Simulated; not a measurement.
The numbers below are computed, except where a source is named.
Te21+, configuration [Ar] 3d10 4s1 4p1 4f1 (not the ground configuration). Level of theory: Dirac Kohn-Sham, HCTH/407, spin-unpolarised, spherical densities, finite nucleus; open shells fill j = l - 1/2 first; Fermi nuclear charge, rms radius 4.7423 fm (a radial shooting solver on a logarithmic mesh with Libxc functionals).

Radial electron density D(r) = 4 pi r^2 rho(r):

| r (bohr) | D(r) (e/bohr) |
|---|---|
| 0.00229 | 7.398 |
| 0.002935 | 10.95 |
| 0.003761 | 15.90 |
| 0.004819 | 22.54 |
| 0.006176 | 30.98 |
| 0.007914 | 40.96 |
| 0.01006 | 51.21 |
| 0.01289 | 60.74 |
| 0.01652 | 66.94 |
| 0.02117 | 67.94 |
| 0.02713 | 64.11 |
| 0.03477 | 59.44 |
| 0.04455 | 60.31 |
| 0.05709 | 69.99 |
| 0.07316 | 82.42 |
| 0.093 | 84.87 |
| 0.1192 | 72.75 |
| 0.1527 | 59.62 |
| 0.1957 | 61.65 |
| 0.2508 | 68.98 |
| 0.3214 | 58.35 |
| 0.4118 | 32.74 |
| 0.5278 | 14.28 |
| 0.6763 | 7.440 |
| 0.8597 | 3.676 |
| 1.102 | 0.9832 |
| 1.412 | 0.1212 |
| 1.809 | 0.006004 |

D(r) has 3 maxima, at r = 0.0195, 0.0859, 0.253 bohr, and minima at 0.0386, 0.167 bohr, inside which lie 2.04, 11.21 electrons.

Timing: the run behind this took 0.15 s (wall time) on one thread (processor not recorded).
